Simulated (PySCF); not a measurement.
**Steps of a relaxation of Bi(CH3)2F3**

Bi(CH3)2F3 (singlet; a saddle point, relaxed within its symmetry). PySCF 2.14.0, RKS r2SCAN, Bi def2-SVP with ECP60, C def2-SVP, H def2-SVP, F def2-SVP; non-relativistic Hamiltonian with scalar-relativistic core potentials where named; density fitting; no spin-orbit coupling. Origin of the start: template. Columns: position (Å) and force (eV/Å). Energies are counted from the last step; some of the 7 steps are shown. Forces carry noise of the integration grid, about 0.01 to 0.03 eV/Å.

Run from Python with OMP_NUM_THREADS=2. Where DIIS fails, smearing, a level shift and second-order steps follow.
It took 92 s on 2 threads of Arm Neoverse V2, with other jobs on the host, from the converged density of the start.

```xyz
12
step 0  E = 0.531 eV
Bi    0.0000    0.0000    0.0000    -0.01    0.00    0.00
C     0.0000    0.0000    2.2990    -0.01    0.00   -0.13
H    -1.0277    0.0000    2.6623    -0.39    0.00   -0.24
H     0.5138   -0.8900    2.6623     0.19   -0.33   -0.24
H     0.5138    0.8900    2.6623     0.19    0.33   -0.24
C     0.0000    0.0000   -2.2990    -0.01    0.00    0.13
H    -1.0277    0.0000   -2.6623    -0.39    0.00    0.24
H     0.5138    0.8900   -2.6623     0.19    0.33    0.24
H     0.5138   -0.8900   -2.6623     0.19   -0.33    0.24
F     1.9608    0.0000    0.0000     2.54    0.00    0.00
F    -0.9804    1.6981    0.0000    -1.24    2.24    0.00
F    -0.9804   -1.6981    0.0000    -1.24   -2.24    0.00
```

```xyz
12
step 2  E = 0.027 eV
Bi    0.0000    0.0000    0.0000     0.00    0.00    0.00
C     0.0000    0.0000    2.2637     0.00    0.00    0.00
H    -1.0557    0.0000    2.5741     0.10    0.00   -0.15
H     0.5279   -0.9143    2.5741    -0.06    0.09   -0.15
H     0.5279    0.9143    2.5741    -0.06   -0.09   -0.15
C     0.0000    0.0000   -2.2637     0.00    0.00    0.00
H    -1.0557    0.0000   -2.5741     0.10    0.00    0.15
H     0.5279    0.9143   -2.5741    -0.06   -0.09    0.15
H     0.5279   -0.9143   -2.5741    -0.06    0.09    0.15
F     2.0664    0.0000    0.0000    -0.08    0.00    0.00
F    -1.0332    1.7896    0.0000     0.05   -0.04    0.00
F    -1.0332   -1.7896    0.0000     0.05    0.04    0.00
```

```xyz
12
step 4  E = 0.000 eV
Bi    0.0000    0.0000    0.0000     0.00    0.00    0.00
C     0.0000    0.0000    2.2269     0.00    0.00   -0.05
H    -1.0564    0.0000    2.5168    -0.01    0.00    0.01
H     0.5282   -0.9149    2.5168     0.00    0.00    0.01
H     0.5282    0.9149    2.5168     0.00    0.00    0.01
C     0.0000    0.0000   -2.2269     0.00    0.00    0.05
H    -1.0564    0.0000   -2.5168    -0.01    0.00   -0.01
H     0.5282    0.9149   -2.5168     0.00    0.00   -0.01
H     0.5282   -0.9149   -2.5168     0.00    0.00   -0.01
F     2.0647    0.0000    0.0000    -0.02    0.00    0.00
F    -1.0323    1.7881    0.0000     0.02    0.01    0.00
F    -1.0323   -1.7881    0.0000     0.02   -0.01    0.00
```

Where does the relaxation end?

It converges at step 6 in D3h:
```xyz
12
step 6  E = 0
Bi    0.0000    0.0000    0.0000
C     0.0000    0.0000    2.2248
H    -1.0559    0.0000    2.5172
H     0.5280   -0.9145    2.5172
H     0.5280    0.9145    2.5172
C     0.0000    0.0000   -2.2248
H    -1.0559    0.0000   -2.5172
H     0.5280    0.9145   -2.5172
H     0.5280   -0.9145   -2.5172
F     2.0642    0.0000    0.0000
F    -1.0321    1.7877    0.0000
F    -1.0321   -1.7877    0.0000
```

How did the contacts change?


```csv
contact,start (Å),end (Å)
Bi1–C2 (CH3),2.299,2.225
Bi1–C6 (CH3),2.299,2.225
Bi1–F10 (F),1.961,2.064
Bi1–F11 (F),1.961,2.064
Bi1–F12 (F),1.961,2.064
```
